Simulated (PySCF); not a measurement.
Computed vibrations of Ho(CH3)3

Ho(CH3)3 (singlet in the valence; each metal's 4f electrons, 10 of them, lie in its core potential, out of spins and levels). PySCF 2.14.0, RKS B3LYP, Ho lcecp-1-SVP with ECP56, C def2-SVP, H def2-SVP; non-relativistic Hamiltonian with scalar-relativistic core potentials where named; density fitting; no spin-orbit coupling. Central differences of gradients.

```xyz
13

Ho    0.0000    0.0000    0.0000
C     2.3963   -0.0110    0.0000
H     2.8271    0.5131   -0.8792
H     2.8271    0.5131    0.8792
H     2.8469   -1.0241    0.0000
C    -1.1886    2.0807    0.0000
H    -1.8579    2.1918   -0.8792
H    -1.8579    2.1918    0.8792
H    -0.5366    2.9775    0.0000
C    -1.2076   -2.0697    0.0000
H    -0.9692   -2.7049   -0.8792
H    -0.9692   -2.7049    0.8792
H    -2.3103   -1.9534    0.0000
```

Run from Python with OMP_NUM_THREADS=2. Where DIIS fails, smearing, a level shift and second-order steps follow.
It took 100 s on 2 threads of Arm Neoverse V1, with other jobs on the host.

Task: What are the harmonic wavenumbers and infrared intensities?

Result: Modes are labelled in C3h; negative numbers are unstable modes, those under 60 cm⁻¹ near the noise; a finer grid moves soft modes by up to 10 cm⁻¹.
```
cm⁻¹  km/mol  symmetry
 -75       –       a''
 -45       –       e''
 -45       –       e''
 -38       –       a''
  97     0.6        e'
  97     0.6        e'
 348     0.0        a'
 350     0.0       e''
 350     0.0       e''
 359   155.1       a''
 385    47.2        e'
 385    47.2        e'
 418     0.0        a'
 492    79.3        e'
 492    79.3        e'
1156    13.5        e'
1156    13.5        e'
1158     0.0        a'
1412     2.2        e'
1412     2.2        e'
1412     0.0        a'
1414     0.2       a''
1416     0.0       e''
1416     0.0       e''
2956    16.0        e'
2956    16.0        e'
2958     0.0        a'
3022     0.0       e''
3022     0.0       e''
3023    86.6       a''
3040     0.0        a'
3040    39.3        e'
3040    39.3        e'
```

Task: Is this a minimum?

Result: No: 4 unstable; the lowest moves the atoms so:
```
Ho   0.00  0.00  0.05
C    0.00  0.00 -0.17
H   -0.04  0.22 -0.06
H    0.04 -0.22 -0.06
H    0.00  0.00 -0.44
C    0.00  0.00 -0.17
H   -0.17 -0.15 -0.06
H    0.17  0.15 -0.06
H    0.00  0.00 -0.44
C    0.00  0.00 -0.17
H    0.21 -0.08 -0.06
H   -0.21  0.08 -0.06
H    0.00  0.00 -0.44
```

An lcecp potential fixes the number of 4f electrons, so in runs with it no electron can move into or out of that shell.
